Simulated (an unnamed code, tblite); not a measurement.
Cost and result up the ladder for cis-HfMe2(amdMe)2 (C₁₀H₂₄HfN₄) (39 atoms). The state is a singlet with charge 0. Geometry: PBE-D4/def2-SVP.

```xyz
39

Hf   -0.645    0.005   -0.331
C    -1.431   -1.441   -1.893
H    -0.991   -2.463   -1.820
H    -1.263   -1.098   -2.941
H    -2.533   -1.567   -1.776
C    -2.144    1.642   -0.668
H    -3.178    1.227   -0.690
H    -1.989    2.183   -1.630
H    -2.115    2.410    0.139
N     1.298   -0.261   -1.446
C     1.877   -1.162   -2.410
C     1.623    1.045   -1.399
C     2.655    1.657   -2.315
N     0.898    1.715   -0.502
C     0.956    3.144   -0.332
H     1.689   -0.862   -3.469
H     1.440   -2.170   -2.280
H     2.981   -1.262   -2.290
H     2.295    1.624   -3.365
H     3.597    1.074   -2.283
H     2.875    2.708   -2.057
H     0.345    3.434    0.546
H     0.553    3.712   -1.205
H     1.991    3.515   -0.144
N    -1.665   -1.259    1.222
C    -2.787   -2.147    1.392
C    -0.718   -1.086    2.162
C    -0.770   -1.761    3.508
N     0.253   -0.271    1.744
C     1.408    0.102    2.518
H    -2.483   -3.202    1.593
H    -3.392   -2.155    0.466
H    -3.462   -1.837    2.225
H    -0.687   -2.861    3.383
H    -1.746   -1.570    4.000
H     0.041   -1.422    4.177
H     1.993    0.843    1.940
H     2.085   -0.757    2.739
H     1.147    0.577    3.493
```

The unnamed code on 2 threads of AMD EPYC 7R13 on a shared host and a share (18 GiB) of an NVIDIA H100 80GB HBM3; xTB runs through tblite. Times are rough, summed over both states, and most runs start from the orbitals of an earlier one. ωB97M-V/def2-TZVP serves as the yardstick here, not as an exact answer. The other state is a doublet.

In the def2 sets Hf takes a core potential; there is no spin–orbit coupling. The xTB rows come from tblite. Single mean-field runs in def2-TZVP are fitted with def2-universal-jkfit. HOMO above LUMO, or a gap near zero within one spin, warns that the state may not be the lowest or that an electron is smeared out.

Raw xTB energies of ions are shifted by several eV.

```tsv
level	functions	wall time	vertical IE (eV)	difference from ωB97M-V/def2-TZVP (eV)	remarks
GFN2-xTB	89	–	10.74	3.37	–
GFN1-xTB	113	–	11.94	4.56	–
PBE-D4/def2-TZVP	618	12 s	6.62	-0.76	gap within one spin near zero (+1 doublet)
PBE0-D4/def2-TZVP (with forces)	618	16 s	7.05	-0.33	–
ωB97M-V/def2-TZVP (with forces)	618	35 s	7.38	0.00	–
```
